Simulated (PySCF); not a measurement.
C₆H₅NOS₂.
Cartesian coordinates in Å at the GFN2-xTB level; atoms count from 1:
```xyz
15
C6H5NOS2 angstrom
C     -1.8858    1.8491    0.6642
S     -1.6161    0.2705    1.5938
O     -2.6950   -0.6253    1.1990
C     -0.2039   -0.2314    0.5698
C     -0.1760   -1.2991   -0.2788
C      1.0762   -1.4767   -0.8888
C      1.9973   -0.5437   -0.4816
C      3.3281   -0.4286   -0.8900
N      4.4204   -0.3347   -1.2292
S      1.3201    0.5708    0.6715
H     -2.0279    1.6269   -0.3877
H     -1.0262    2.4916    0.8180
H     -2.7804    2.3111    1.0694
H     -1.0366   -1.9195   -0.4510
H      1.3016   -2.2530   -1.5977
```

NICS = −σ at a ghost point: NICS(0) at the centroid of the ring atoms, NICS(1) 1 Å to either side along the normal of their mean plane, zz for the tensor component along that normal. Level: GIAO PBE0/pcSseg-1 (PySCF, non-relativistic, gas phase) on the GFN2-xTB geometry, one conformer.

Ring bond lengths (Å), with Mayer bond orders in brackets: C4–C5 1.364 (1.52), C5–C6 1.404 (1.29), C6–C7 1.373 (1.48), C7–S10 1.741 (1.11), S10–C4 1.725 (1.11).

**Question.** Give the NICS values of each ring in ppm.

**Answer.** 
| ring | type | NICS(0) | NICS(1), two faces | NICS(1)zz, two faces | rms pucker (Å) | centre to ring atoms, mean (Å) |
| --- | --- | --- | --- | --- | --- | --- |
| C4–C5–C6–C7–S10 | 5-membered ring with S; formal bonds all aromatic | -12.1 | -10.8 / -10.8 | -24.3 / -23.5 | 0.01 | 1.29 |

**Question.** What can be read from them?

**Answer.** 
- C4–C5–C6–C7–S10: mean NICS(1)zz -23.9 ppm, shielded. For a flat ring without four-coordinate atoms the NICS criterion counts such a value as aromatic.

**Question.** How equal are the bonds by HOMA? HOMA takes Krygowski's 1993 parameters.

**Answer.** 
- C4–C5–C6–C7–S10: HOMA 0.82; the largest term is that of C7–S10, α(R − Ropt)² = 0.38. The geometric and the magnetic index point the same way.

Hardware: one thread, Intel Xeon at 2.50 GHz (x86_64), shared host with 64 logical CPUs at a one-minute load of 49. Cost: 1.9 min wall, 1.7 min CPU, 0.93 GiB resident at most. This is the whole shielding run at PBE0/pcSseg-1, SCF included.
